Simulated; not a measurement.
Ideal-gas functions of C2H4SSi (`C1=CS[SiH2]1`) at 600 K and 1 bar, from a frequency run at PBE0-D4/def2-TZVP.

Molar mass 88.21 g/mol, point group Cs (symmetry number 1), electronic degeneracy 1, moments of inertia 67.232, 94.506, 155.826 u Å². Harmonic wavenumbers (cm⁻¹, unscaled): 241, 461, 509, 570, 608, 719, 721, 769, 824, 956, 968, 1064, 1275, 1554, 2231, 2239, 3161, 3235.

Use S(trans) = R[1.5 ln M + 2.5 ln T − 1.1517]; rotational temperatures θ = 24.2544 K / I; S(rot) = R[ln(√π/σ · √(T³/θAθBθC)) + 1.5]; for each mode x = 1.438777 ν̃/T, S = R[x/(eˣ − 1) − ln(1 − e⁻ˣ)] and H = RT x/(eˣ − 1); 1 cm⁻¹ = 0.0119627 kJ/mol; R = 8.31446 J/(mol·K).

By hand: the entropy, in J/(mol·K).

Translation 179.3. Rotation: θ = 0.3608, 0.2566, 0.1557 K, giving 114.6. Vibration, mode by mode: 12.99, 7.89, 7.15, 6.33, 5.88, 4.74, 4.73, 4.31, 3.88, 3.03, 2.96, 2.47, 1.65, 0.97, 0.25, 0.25, 0.04, 0.03, in all 69.6. Electronic 0.0. Sum 363.5 J/(mol·K).

By hand: H − E and G − E in kJ/mol, counted from the electronic energy.

Zero-point energy ½ × 22105 × 0.0119627 = 132.2; thermal vibration 25.7; translation, rotation and pV give 4 RT = 20.0. H − E = 177.9 kJ/mol, and G − E = 177.9 − 600 × 363.5/1000 = -40.2 kJ/mol.

Vibration gives 19 % of the entropy.

Wall times of runs on this molecule (8 atoms): PBE0-D4/def2-TZVP relaxation, 19 s; PBE0-D4/def2-TZVP vibrational analysis, 98 s. They ran on 2 threads of Arm Neoverse V2. The hosts were shared with other jobs. The program was a development build.
